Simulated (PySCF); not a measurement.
Isomers of C5H12N2Si. Level of theory: PBE0-D3(BJ)/def2-SVP geometry optimisation, gas phase in PySCF. Energies are electronic, without zero-point or thermal terms, for one conformer each. No frequencies were run at this level. Point groups hold within 0.08 Å.

Task: Rank from lowest to highest electronic energy at this level (kJ/mol).
A. `[CH2:1]=[N:2][C@@H:3]1[CH2:4][CH2:5][N:6]([SiH3:7])[CH2:8]1` with C1–N2–C3–C4 -125°, N2–C3–C4–C5 -110°, C3–C4–C5–N6 -30°, C4–C5–N6–Si7 -158°, C5–N6–C8–C3 -37°
B. `[CH2:1]1[CH2:2][N:3]([CH:4]2[CH2:5][CH2:6]2)[SiH2:7][NH:8]1` with C2–N3–C4–C5 144°, N8–C1–C2–N3 36°, C1–C2–N3–C4 167°, N3–C4–C5–C6 -110°, C2–N3–Si7–N8 6°
C. `[CH3:1]/[N:2]=[CH:3]/[C@@H:4]1[CH2:5][NH:6][SiH2:7][CH2:8]1` with N2–C3–C4–C5 -123°, C3–C4–C5–N6 -80°, C4–C5–N6–Si7 -28°, C5–N6–Si7–C8 6°, N6–Si7–C8–C4 17°
D. `[CH2:1]=[CH:2][CH2:3][C@H:4]1[CH2:5][NH:6][SiH2:7][NH:8]1` with C1–C2–C3–C4 -121°, C2–C3–C4–C5 62°, C3–C4–C5–N6 160°, C4–C5–N6–Si7 -31°, C5–N6–Si7–N8 12°, N6–Si7–N8–C4 12°

Result: D (0.0), B (23.9), C (30.8), A (89.7).

As drawn, the lowest has an N–H bond and a C=C bond outside aromatic rings, which the highest lacks; the highest has a C=N bond, which the lowest lacks. Neighbours about 10 kJ/mol apart or less (C1CN(C2CC2)[SiH2]N1 and C/N=C/[C@@H]1CN[SiH2]C1) can change places with a better method, another conformer or zero-point energy.

```csv
SMILES,E (Eh),E rel (kJ/mol),dipole (D),point group,"A, B, C (MHz)"
C=CC[C@H]1CN[SiH2]N1,-595.97589,0.0,0.52,C1,"4544, 895.5, 793.8"
C1CN(C2CC2)[SiH2]N1,-595.96680,23.9,0.94,C1,"3491, 1261, 1013"
C/N=C/[C@@H]1CN[SiH2]C1,-595.96418,30.8,1.20,C1,"3439, 933.5, 888.1"
C=N[C@@H]1CCN([SiH3])C1,-595.94174,89.7,1.64,C1,"4466, 888.0, 787.7"
```

Run times: 4 timed runs behind this (PBE0-D3(BJ)/def2-SVP geometry optimisation; inputs of 20 atoms) took 1.9 to 7 min of wall time each, on one thread of various AMD EPYC, Arm Neoverse and Intel Xeon processors. The hosts were shared with other jobs.
